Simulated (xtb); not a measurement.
C₆H₁₄AlO₂, charge +1, singlet, geometry from GFN2-xTB of the parent state (such geometries of metal compounds can be far from the true shape) (a state made from the parent by changing its charge); GFN1-xTB (xtb).

The xtb input:
```
$ xtb mol.xyz --gfn 1 --chrg 1 --uhf 0 --json

# file mol.xyz
23

Al    -0.06489000     0.07302100    -0.02164304
O     -0.74167654    -0.06797055     1.48959386
C     -1.34465538    -0.24542795     2.74564705
C     -0.78590050    -1.50056456     3.41016958
C     -2.85912552    -0.33458999     2.58033630
H     -1.09825445     0.63133145     3.36187800
H     -1.01834050    -2.37111511     2.80068553
H     -1.21833972    -1.62994522     4.39941019
H      0.29471361    -1.42029144     3.50172023
H     -3.23045922     0.56210354     2.08971305
H     -3.10940379    -1.19546240     1.96417409
H     -3.34096176    -0.43557428     3.54988716
O      0.65408158     0.53404850    -1.44728820
C      1.31114141     0.86830031    -2.64279541
C      1.03030390    -0.19881636    -3.69715278
C      2.80849146     1.01122591    -2.38542695
H      0.90903608     1.83231394    -2.98664233
H      1.41972441    -1.15698343    -3.36006985
H      1.50101617     0.06744395    -4.64045946
H     -0.04219118    -0.29480770    -3.84904116
H      2.98151368     1.76371456    -1.61958686
H      3.21151133     0.06291010    -2.03652311
H      3.32323263     1.30570156    -3.29689835
```

Output, abridged:

```
   ID    Z sym.   atoms
    1   13 Al     1
    2    8 O      2, 13
    3    6 C      3-5, 14-16
    4    1 H      6-12, 17-23

           -------------------------------------------------
          |                Calculation Setup                |
           -------------------------------------------------

           -------------------------------------------------
          |                 G F N 1 - x T B                 |
           -------------------------------------------------

          ...................................................
          :                      SETUP                      :
          :.................................................:
          :  # basis functions                  70          :
          :  # atomic orbitals                  69          :
          :  # shells                           47          :
          :  # electrons                        52          :
          :  # halogen bonds                     0          :
          :  max. iterations                   250          :
          :  Hamiltonian                  GFN1-xTB          :
          :  restarted?                      false          :
          :  GBSA solvation                  false          :
          :  PC potential                    false          :
          :  electronic temp.          300.0000000     K    :
          :  accuracy                    1.0000000          :
          :  -> integral cutoff          0.2500000E+02      :
          :  -> integral neglect         0.1000000E-07      :
          :  -> SCF convergence          0.1000000E-05 Eh   :
          :  -> wf. convergence          0.2000000E-04 e    :
          :  Broyden damping             0.4000000          :
          :  net charge                          1          :
          :  unpaired electrons                  0          :
          ...................................................

 iter      E             dE          RMSdq      gap      omega  full diag
   1    -30.7806471 -0.307806E+02  0.784E+00    2.46       0.0  T
   2    -30.8730046 -0.923575E-01  0.454E+00    1.33       1.0  T
   3    -30.8391514  0.338531E-01  0.145E+00    1.92       1.0  T
   4    -30.8761054 -0.369540E-01  0.379E-01    1.06       1.0  T
   5    -30.8824969 -0.639152E-02  0.106E-01    1.39       1.0  T
   6    -30.8827666 -0.269718E-03  0.297E-02    1.34       1.0  T
   7    -30.8828092 -0.425680E-04  0.358E-03    1.36       5.8  T
   8    -30.8828096 -0.362412E-06  0.101E-03    1.35      20.6  T
   9    -30.8828096 -0.433051E-07  0.499E-04    1.36      41.8  T
  10    -30.8828096 -0.796106E-08  0.228E-04    1.36      91.3  T
  11    -30.8828096 -0.238885E-08  0.931E-06    1.36    2239.4  T
  12    -30.8828096  0.290612E-11  0.919E-06    1.36    2268.9  T

   *** convergence criteria satisfied after 12 iterations ***

         :::::::::::::::::::::::::::::::::::::::::::::::::::::
         ::                     SUMMARY                     ::
         :::::::::::::::::::::::::::::::::::::::::::::::::::::
         :: total energy             -30.562911709264 Eh    ::
         :: gradient norm              0.103951939129 Eh/a0 ::
         :: HOMO-LUMO gap              1.355654968811 eV    ::
         ::.................................................::
         :: SCC energy               -30.882809629422 Eh    ::
         :: -> electrostatic           0.150260044383 Eh    ::
         :: repulsion energy           0.328334959400 Eh    ::
         :: dispersion energy         -0.008437039242 Eh    ::
         :: halogen bond corr.         0.000000000000 Eh    ::
         :: add. restraining           0.000000000000 Eh    ::
         :: total charge               1.000000000001 e     ::
         :::::::::::::::::::::::::::::::::::::::::::::::::::::

           -------------------------------------------------
          |                Property Printout                |
           -------------------------------------------------

[...]
       ...                                ...                  ...
        69                          0.8933896              24.3104
      -------------------------------------------------------------
                  HL-Gap            0.0498194 Eh            1.3557 eV
             Fermi-level           -0.5829567 Eh          -15.8631 eV

  Mulliken/CM5 charges         n(s)   n(p)   n(d)
     1Al    0.88431  0.90199   0.707  0.934  0.474
     2O    -0.43702 -0.49951   1.624  4.813  0.000
     3C     0.25099  0.20832   1.022  2.727  0.000
     4C    -0.10097 -0.24803   1.022  3.079  0.000
     5C    -0.10056 -0.24761   1.023  3.078  0.000
     6H     0.05653  0.12240   0.943  0.000  0.000
     7H     0.05966  0.11467   0.940  0.000  0.000
     8H     0.07024  0.12295   0.930  0.000  0.000
     9H     0.06387  0.11844   0.936  0.000  0.000
    10H     0.06455  0.11912   0.935  0.000  0.000
    11H     0.05986  0.11486   0.940  0.000  0.000
    12H     0.07058  0.12328   0.929  0.000  0.000
    13O    -0.43716 -0.49964   1.624  4.813  0.000
    14C     0.25107  0.20841   1.022  2.727  0.000
    15C    -0.10123 -0.24829   1.022  3.079  0.000
    16C    -0.09994 -0.24699   1.023  3.077  0.000
    17H     0.05609  0.12197   0.944  0.000  0.000
    18H     0.05947  0.11447   0.941  0.000  0.000
    19H     0.06992  0.12263   0.930  0.000  0.000
    20H     0.06398  0.11856   0.936  0.000  0.000
    21H     0.06466  0.11923   0.935  0.000  0.000
    22H     0.05994  0.11494   0.940  0.000  0.000
    23H     0.07115  0.12385   0.929  0.000  0.000

Wiberg/Mayer (AO) data.
largest (>0.10) Wiberg bond orders for each atom

 ---------------------------------------------------------------------------
     #   Z sym  total        # sym  WBO       # sym  WBO       # sym  WBO
 ---------------------------------------------------------------------------
     1  13 Al   3.346 --     2 O    1.393    13 O    1.392
     2   8 O    2.292 --     1 Al   1.393     3 C    0.806
     3   6 C    3.840 --     4 C    1.004     5 C    1.004     6 H    0.955
                             2 O    0.806
     4   6 C    3.990 --     3 C    1.004     7 H    0.969     9 H    0.967
                             8 H    0.965
     5   6 C    3.990 --     3 C    1.004    11 H    0.969    10 H    0.966
                            12 H    0.964
     6   1 H    1.001 --     3 C    0.955
     7   1 H    0.996 --     4 C    0.969
     8   1 H    0.992 --     4 C    0.965
     9   1 H    0.996 --     4 C    0.967
    10   1 H    0.996 --     5 C    0.966
    11   1 H    0.996 --     5 C    0.969
    12   1 H    0.992 --     5 C    0.964
    13   8 O    2.291 --     1 Al   1.392    14 C    0.805
    14   6 C    3.840 --    15 C    1.005    16 C    1.003    17 H    0.955
                            13 O    0.805
    15   6 C    3.990 --    14 C    1.005    18 H    0.969    20 H    0.967
                            19 H    0.966
    16   6 C    3.989 --    14 C    1.003    22 H    0.969    21 H    0.966
                            23 H    0.964
    17   1 H    1.002 --    14 C    0.955
    18   1 H    0.996 --    15 C    0.969
    19   1 H    0.992 --    15 C    0.966
    20   1 H    0.996 --    15 C    0.967
    21   1 H    0.996 --    16 C    0.966
    22   1 H    0.996 --    16 C    0.969
    23   1 H    0.992 --    16 C    0.964
 ---------------------------------------------------------------------------

Topologies differ in total number of bonds
Writing topology from bond orders to xtbtopo.mol

 dipole moment from electron density (au)
     X       Y       Z
  -0.0735  -0.0602  -0.0534  total (Debye):    0.277

           -------------------------------------------------
          | TOTAL ENERGY              -30.562911709264 Eh   |
          | GRADIENT NORM               0.103951939129 Eh/α |
          | HOMO-LUMO GAP               1.355654968811 eV   |
           -------------------------------------------------

normal termination of xtb
```
